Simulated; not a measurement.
Reaction (substitution at a C–O bond): `C[O][Hf]([Cl])([N](C)C)[N](C)C` + `[NH2][ZnH]` → `C[NH][ZnH]` + `C[N](C)[Hf]([OH])([Cl])[N](C)C`

Computed with an electronic-structure code on PBE0-D4/def2-TZVP structures; ΔE is electronic, products minus reactants. CBS: MP2 limit from def2 TZ/QZ plus the TZ coupled-cluster correction, frozen cores. DFT in def2-TZVPP. B3LYP here is the variant with VWN-RPA as its local correlation; programs differ in this. def2 core potentials past Kr. For Hf outer-core shells are correlated without core-valence functions, which leaves a few kJ/mol of doubt a bond. Scalar relativity is left out up to krypton. Each species was taken in one conformer, which may not be the lowest.

(1) Is it downhill or uphill in electronic energy at CCSD(T)/CBS, and by how much? (Best estimate.)

(2) What do these levels give: LDA (SPW92), revPBE-D4, BLYP-D4, r2SCAN0-D4, BHLYP-D4, BLYP, B3LYP, r2SCANh, r2SCAN0, HF/def2-SVP, MP2/def2-QZVPP, SCS-MP2/def2-QZVPP? (Best estimate.)

Largest T1 diagnostic among the species: 0.016.

## Answers

(1) The program gave: Nearly level: ΔE = +0.2 kcal/mol.

(2) Computed: LDA (SPW92) -0.6, revPBE-D4 -0.2, BLYP-D4 0.8, r2SCAN0-D4 0.2, BHLYP-D4 1.0, BLYP 0.9, B3LYP 0.7, r2SCANh 0.1, r2SCAN0 0.0, HF/def2-SVP 0.3, MP2/def2-QZVPP 0.1, SCS-MP2/def2-QZVPP 0.4 kcal/mol.

Leaving LDA and LC-ωPBE aside and taking each functional with its dispersion term where it has one, the values, not all of them listed here, spread over 1.3 kcal/mol, from revPBE-D4 to B97M-V.

Wall-clock times of runs on species here (5 to 25 atoms): revPBE-D4/def2-TZVPP single point (4 runs), 0.9 to 9.5 s each on 2 to 4 threads, plus one NVIDIA H100 GPU for 2 of the runs; CCSD(T)/def2-TZVPP single point (2 runs), 44 s to 3.8 min each on one NVIDIA H100 GPU, with 4 threads. They ran on AMD EPYC 7R13 or Intel Xeon Platinum 8581C (where recorded). Some hosts and some GPUs were shared, so the times are rough. The program was a development build.
